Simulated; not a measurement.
Nudged elastic band run: C2H7ISiSn

input.yaml

```yaml
crystal:
  periodic: [false, false, false]
  atoms:
    - { symbol: C, position_ang: [1.402552, 0.808964, -0.694216] }
    - { symbol: C, position_ang: [0.314954, 0.156683, -0.24659] }
    - { symbol: Sn, position_ang: [0.347922, -0.728696, 1.737539] }
    - { symbol: Si, position_ang: [-1.190724, 0.019467, -1.333008] }
    - { symbol: I, position_ang: [-3.133924, 1.023199, -0.15533] }
    - { symbol: H, position_ang: [1.431456, 1.291627, -1.681535] }
    - { symbol: H, position_ang: [2.327447, 0.898926, -0.109288] }
    - { symbol: H, position_ang: [2.005731, -0.834554, 2.187536] }
    - { symbol: H, position_ang: [-0.506881, 0.252223, 2.85588] }
    - { symbol: H, position_ang: [-0.361522, -2.292976, 1.678919] }
    - { symbol: H, position_ang: [-1.001083, 0.749427, -2.617512] }
    - { symbol: H, position_ang: [-1.558828, -1.399391, -1.588595] }
basis:
  gaussian: { orbitals: def2-SVP }
hamiltonian:
  xc: b3lyp
  dispersion: d4
neb:
  order_check: false
  images: 9
  f_tol: 0.05
  max_iterations: 60
  initial_path: idpp
  final_atoms:
    - { symbol: C, position_ang: [1.40234094, 0.80835207, -0.6933673] }
    - { symbol: C, position_ang: [0.31464574, 0.15618876, -0.24582299] }
    - { symbol: Sn, position_ang: [0.34902683, -0.72959716, 1.73819784] }
    - { symbol: Si, position_ang: [-1.19113457, 0.01955437, -1.33321919] }
    - { symbol: I, position_ang: [-3.13541245, 1.02624073, -0.15890557] }
    - { symbol: H, position_ang: [2.32721679, 0.90018201, -0.10852283] }
    - { symbol: H, position_ang: [1.42931449, 1.29256917, -1.68030389] }
    - { symbol: H, position_ang: [2.00719159, -0.83343148, 2.18714133] }
    - { symbol: H, position_ang: [-0.50508921, 0.25125299, 2.85644413] }
    - { symbol: H, position_ang: [-0.3595985, -2.29439577, 1.67737634] }
    - { symbol: H, position_ang: [-0.99827467, 0.74706497, -2.61860742] }
    - { symbol: H, position_ang: [-1.56312699, -1.39908166, -1.58661044] }
```

Command:

```bash
$ dft run input.yaml --threads 2 --pin off --max-ram 3072MiB --backend cpu --events-out ev --progress --plain --runs-dir out
```

Output, in part (warnings, iteration lines, the closing report on the highest movable image, with atoms numbered from 0):

```
NEB end point (image 0): max|allowed force component| = 8.188e-3 eV/Å (the criterion of neb.relax_end_points is 1.000e-2)
NEB end point (image 10): max|allowed force component| = 1.057e-2 eV/Å (the criterion of neb.relax_end_points is 1.000e-2)
NEB iter   1: max|band force component| = 1.482e0 eV/Å  barrier→ = 3.0234 eV  barrier← = 3.0234 eV  Δτ_max = 0.2000 Å  (416 SCF iters)
NEB iter   2: max|band force component| = 1.140e0 eV/Å  barrier→ = 2.8627 eV  barrier← = 2.8627 eV  Δτ_max = 0.1904 Å  (281 SCF iters)
NEB iter   3: max|band force component| = 1.899e0 eV/Å  barrier→ = 3.0729 eV  barrier← = 3.0729 eV  Δτ_max = 0.0977 Å  (285 SCF iters)
NEB iter   4: max|band force component| = 7.179e-1 eV/Å  barrier→ = 2.7591 eV  barrier← = 2.7591 eV  Δτ_max = 0.1774 Å  (282 SCF iters)
NEB iter   5: max|band force component| = 5.909e-1 eV/Å  barrier→ = 2.6158 eV  barrier← = 2.6158 eV  Δτ_max = 0.2000 Å  (279 SCF iters)
NEB iter   6: max|band force component| = 5.349e-1 eV/Å  barrier→ = 2.4988 eV  barrier← = 2.4988 eV  Δτ_max = 0.2000 Å  (284 SCF iters)
NEB iter   7: max|band force component| = 5.722e-1 eV/Å  barrier→ = 2.4200 eV  barrier← = 2.4200 eV  Δτ_max = 0.1005 Å  (277 SCF iters)
NEB iter   8: max|band force component| = 5.338e-1 eV/Å  barrier→ = 2.3846 eV  barrier← = 2.3846 eV  Δτ_max = 0.0740 Å  (280 SCF iters)
NEB iter   9: max|band force component| = 3.741e-1 eV/Å  barrier→ = 2.3602 eV  barrier← = 2.3602 eV  CI = image 5  Δτ_max = 0.0989 Å  (281 SCF iters)
NEB iter  10: max|band force component| = 2.271e-1 eV/Å  barrier→ = 2.4098 eV  barrier← = 2.4098 eV  CI = image 5  Δτ_max = 0.0979 Å  (282 SCF iters)
NEB iter  11: max|band force component| = 2.735e-1 eV/Å  barrier→ = 2.4167 eV  barrier← = 2.4167 eV  CI = image 5  Δτ_max = 0.0463 Å  (277 SCF iters)
NEB iter  12: max|band force component| = 1.738e-1 eV/Å  barrier→ = 2.4107 eV  barrier← = 2.4107 eV  CI = image 5  Δτ_max = 0.0435 Å  (270 SCF iters)
NEB iter  13: max|band force component| = 1.323e-1 eV/Å  barrier→ = 2.4108 eV  barrier← = 2.4108 eV  CI = image 5  Δτ_max = 0.0205 Å  (272 SCF iters)
NEB iter  14: max|band force component| = 6.375e-2 eV/Å  barrier→ = 2.4091 eV  barrier← = 2.4091 eV  CI = image 5  Δτ_max = 0.0148 Å  (238 SCF iters)
NEB iter  15: max|band force component| = 5.168e-2 eV/Å  barrier→ = 2.4087 eV  barrier← = 2.4087 eV  CI = image 5  Δτ_max = 0.0217 Å  (233 SCF iters)
NEB iter  16: max|band force component| = 3.820e-2 eV/Å  barrier→ = 2.4081 eV  barrier← = 2.4082 eV  CI = image 5  Δτ_max = 0.0169 Å  (241 SCF iters)
NEB iter  17: max|band force component| = 4.726e-2 eV/Å  barrier→ = 2.4079 eV  barrier← = 2.4079 eV  CI = image 5  Δτ_max = 0.0000 Å  (301 SCF iters)
Total energy: -23996.77999897 eV, -881.8653993605 hartree
Atom 0 at     1.429208     0.843010    -0.447700 Å, force    -0.004109    -0.014493     0.004787 eV/Å
Atom 1 at     0.426003     0.015216    -0.846144 Å, force    -0.034175     0.018584    -0.026031 eV/Å
Atom 2 at     0.517798    -0.819982     1.347369 Å, force     0.009475     0.001374     0.007907 eV/Å
Atom 3 at    -1.337604     0.006467    -1.220373 Å, force     0.023499    -0.017527     0.013682 eV/Å
Atom 4 at    -2.936924     1.346317     0.273906 Å, force    -0.002032     0.002381    -0.001761 eV/Å
Atom 5 at     2.445169     0.783622    -0.885626 Å, force     0.009190    -0.008652    -0.000977 eV/Å
Atom 6 at     1.341827     1.648417     0.314659 Å, force    -0.001182     0.014247     0.007892 eV/Å
Atom 7 at     2.093307    -1.432968     1.649436 Å, force    -0.001499     0.002452    -0.000582 eV/Å
Atom 8 at     0.078769     0.373186     2.493325 Å, force     0.001344    -0.001046    -0.002722 eV/Å
Atom 9 at    -0.592534    -2.086351     1.075611 Å, force    -0.002069    -0.001219    -0.000639 eV/Å
Atom 10 at    -1.497584     0.635606    -2.557125 Å, force     0.003240     0.003856     0.003306 eV/Å
Atom 11 at    -1.890335    -1.367641    -1.163539 Å, force    -0.001682     0.000044    -0.004861 eV/Å
Dipole moment:     0.767320    -0.226943     0.350866 e Å
```

The forces met the threshold. The band force fell under the threshold earlier too, but the program's further tests of the path sent the band on. A vibrational analysis at the climbing image gives one clearly imaginary mode, 661i cm⁻¹: a first-order saddle point.

Final band (atoms are numbered from 1 in the order of the input):

```tsv
image	path coordinate (Å)	energy (eV)	dihedral H6–C1–C2–Sn3 (°)
0	0.00	0.00	-179
1	0.65	0.01	-179
2	1.31	0.17	173
3	1.96	0.74	154
4	2.61	1.75	132
5	3.27	2.41	115
6	3.97	1.86	81
7	4.67	0.85	48
8	5.37	0.21	21
9	6.07	0.01	3
10	6.77	0.00	1
```

Run time: 5.8 min on 2 threads of AMD EPYC 9R45 96-Core Processor (Zen 5), on a shared host, peak memory 0.48 GiB.
